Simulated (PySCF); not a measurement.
Several molecules and their computed UV-vis stick spectra, shuffled. Method: TDDFT CAM-B3LYP/def2-SVPD, vertical, gas phase, core orbitals frozen in the response in PySCF 2.14.0, density-fitted response routines. Geometries: GFN2-xTB; one conformer of each isolated species. Triplets are in the Tamm–Dancoff approximation.

A. `C(#N)C[Si@H](F)[SiH2]N`
B. `C[SiH3]`
C. `P(CC#C)=C`
D. `C=C[Si](Cl)(Cl)OC`
E. `P#CC1CC1`

Lowest singlet levels (six at most, fewer where fewer were computed) with oscillator strengths:

1. 187 nm (f 0.006); 172 nm (f 0.410); 161 nm (f 0.001); 158 nm (f 0.043); 155 nm (f 0.012); 152 nm (f 0.005); T1 4.29 eV
2. 146 nm (f 0.080); 141 nm (f 0.034 summed over 2 states); 133 nm (f 0.168 summed over 2 states); 132 nm (f 0.049 summed over 2 states); 131 nm (f 0.328); T1 7.98 eV
3. 215 nm (f 0.008); 194 nm (f 0.012); 182 nm (f 0.024); 173 nm (f 0.010); 170 nm (f 0.020); 165 nm (f 0.010); T1 5.36 eV
4. 309 nm (f 0.000); 276 nm (f 0.008); 268 nm (f 0.000); 182 nm (f 0.054); 176 nm (f 1.057); 172 nm (f 0.020); T1 3.22 eV
5. 260 nm (f 0.010); 215 nm (f 0.148); 205 nm (f 0.003); 198 nm (f 0.004); 189 nm (f 0.000); 182 nm (f 0.003); T1 2.97 eV

Task: Which spectrum belongs to which structure?

Result: 1 = D, 2 = B, 3 = A, 4 = E, 5 = C.
- A: S1 at 5.77 eV, HOMO→LUMO (90%); Löwdin shares by element: HOMO nitrogen 54% or more, silicon 21%, hydrogen 10% or more (atoms not listed hold the other 16%); LUMO silicon 47%, fluorine 8%, nitrogen 7% or more (atoms not listed hold the other 38%); HOMO -9.23 and LUMO -0.09 eV.
- B: S1 at 8.49 eV, HOMO→LUMO (97%); Löwdin shares by element: HOMO carbon 43%, silicon 28%, hydrogen 10% or more (atoms not listed hold the other 18%); LUMO silicon 39%, carbon 22%, hydrogen 14% or more (atoms not listed hold the other 24%); HOMO -10.54 and LUMO 1.14 eV; point group C3v.
- C: S1 at 4.77 eV, HOMO→LUMO (88%), HOMO-3→LUMO (11%); Löwdin shares by element: HOMO carbon 50% or more, phosphorus 38%; LUMO phosphorus 46%, carbon 43% or more; HOMO -8.74 and LUMO -0.38 eV; point group Cs, 1 of its 6 listed states under f = 0.0005.
- D: S1 at 6.63 eV, HOMO-1→LUMO (76%); Löwdin shares by element: HOMO carbon 73% or more, chlorine 15%; LUMO carbon 65% or more, silicon 9%, chlorine 6% or more (atoms not listed hold the other 20%); HOMO -9.77 and LUMO 0.20 eV.
- E: S1 at 4.01 eV, HOMO→LUMO (88%); Löwdin shares by element: HOMO carbon 52% or more, phosphorus 39%; LUMO phosphorus 51%, carbon 38% or more, hydrogen 4% or more; HOMO -8.17 and LUMO 0.11 eV; point group Cs, 2 of its 6 listed states under f = 0.0005.

Timing: 5 timed runs behind this (TDDFT CAM-B3LYP/def2-SVPD; inputs of 8 to 14 atoms) needed 5.9 to 84 s of wall time each (median 28 s), on one thread of Arm Neoverse N1 or Intel Xeon Platinum 8259CL (where recorded). Some hosts were shared with other jobs.
